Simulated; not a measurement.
Reactions of CH₆BClGeO (`ClBC[O][GeH3]`).

Calculated with an electronic-structure code (gas phase, PBE0-D4/def2-TZVP geometries, no zero-point term in ΔE). CCSD(T)/CBS is the MP2 limit (def2-TZVPP, def2-QZVPP) plus CCSD(T) − MP2 in def2-TZVPP, frozen cores. This one scheme is used for every species, atoms too. Functionals use def2-TZVPP. No spin–orbit coupling; open shells (•) take unrestricted orbitals. Spin–orbit coupling would lower the free atoms: a little for B, C, Cl, O; clearly for Ge. Bonds to Ge, Se are less sure, by a few kJ/mol each and by 10 to 20 or more in all where they break to atoms, as the def2 sets lack core-valence functions. Scalar relativity is left out up to krypton. One conformer a species, not always the lowest.

```csv
reaction,CCSD(T)/CBS(def2) (kJ/mol)
`ClBC[O][GeH3]` + `BF` → `FBBCl` + `C[O][GeH3]`,?
`ClBC[O][GeH3]` + NH₃ → `NC[O][GeH3]` + `BCl`,43
`ClBC[O][GeH3]` + `N=C=O` → `O=C=NBCl` + `C[O][GeH3]`,-106
`ClBC[O][GeH3]` + `O=C[SeH]` → `O=C[Se][GeH3]` + `OCBCl`,-55
`ClBC[O][GeH3]` + H₂O → `OCBCl` + `[OH][GeH3]`,-2
`ClBC[O][GeH3]` → B• + C• + Cl• + Ge• + 6 H• + O•,?
`ClBC[O][GeH3]` + `O[SiH](F)F` → `F[SiH](F)[O][GeH3]` + `OCBCl`,-27
`ClBC[O][GeH3]` + `O[SiH](O)F` → `O[SiH](F)[O][GeH3]` + `OCBCl`,-26
```

Problem. Fill in the missing values. (Estimate.)

Solution. The program gave: `ClBC[O][GeH3]` + `BF` → `FBBCl` + `C[O][GeH3]`: +27.9 kJ/mol; `ClBC[O][GeH3]` → B• + C• + Cl• + Ge• + 6 H• + O•: +3711.6 kJ/mol.

Largest T1 diagnostic: 0.018, for `N=C=O`.

Wall times of runs on species here (3 to 11 atoms): PBE0-D4/def2-TZVPP single point (18 runs), 0.2 to 5.5 s each; MP2/def2-QZVPP single point (11 runs), 3.5 to 34 s each; PBE0-D4/def2-TZVP relaxation (18 runs), 0.8 to 95 s each; PBE0-D4/def2-TZVP vibrational analysis (15 runs), 0.8 s to 3.6 min each. They ran on 2 to 4 threads of various AMD EPYC, Arm Neoverse and Intel Xeon processors (where recorded). Some hosts were shared, so the times are rough. The program was a development build.
